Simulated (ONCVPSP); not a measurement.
## PBEsol ONCV dataset for einsteinium, scalar-relativistic all-electron reference.

```json
{"Element": "Es (Z = 99)", "Generator": "ONCVPSP 4.0.1", "Type": "optimised norm-conserving Vanderbilt (ONCV)", "Functional": "PBEsol", "Relativity": "scalar-relativistic", "Frozen core": "[Xe] 4f14 5d10 5f10", "Valence charge": "11", "Reference configuration": "6s2 6p6 6d1 7s1.75 (charge +0.25)", "Partial waves": "6s+7s: rc 1.85 bohr, ncon 4, nbas 9, qcut 5.3 1/bohr, 3 projectors, debl 4 Ha; 6p: rc 2.35 bohr, ncon 5, nbas 9, qcut 5.4 1/bohr, 2 projectors, debl 0.7 Ha; 6d: rc 4.00 bohr, ncon 3, nbas 7, qcut 3.2 1/bohr, 2 projectors, debl 1 Ha", "Local potential": "polynomial inside 1.65 bohr (lpopt 5, dvloc0 6 Ha)", "Core correction": "Teter function, fcfact 4, rcfact 1.1"}
```

In the p channel the program set the typed energies aside and used -1.074, 0.250 Ha.

All-electron outer shells of the reference configuration (PBEsol, scalar-relativistic, ld1.x):

```csv
shell,level (eV),outermost node (bohr),outermost maximum (bohr)
6s,-63.81,0.67,1.15
6p,-29.23,0.77,1.41
5f,-10.57,0.38,0.84
7s,-6.12,1.51,3.06
6d,-3.11,0.92,2.15
```

Problem. Does the generator finish with these settings?

Solution. Yes, a potential is produced and its reference levels are reproduced.

Problem. Estimate the cutoffs (Ha) at which the residual kinetic energy of the hardest occupied pseudo-wave falls to 1 and 0.1 mHa per electron.

Solution. 13 Ha and 33 Ha.

Problem. What does a ghost test show?

Solution. No bound ghost flagged; GHOST(+) flagged for s at 333.1 eV.

Problem. Tests: 6s2 6p6 6d1 7s2; 6s2 6p6 6d1 7s1; 6s2 6p6 6d1 7s0; 6s2 6p6 6d0 7s2. Which has the largest error in its energy relative to the reference configuration, and how large is it?

Solution. 6s2 6p6 6d0 7s2, with +43 meV (all-electron minus pseudo) on +3.60 eV.

Run time: the ONCVPSP run behind this took 6.6 s of wall time on one thread (processor not recorded).
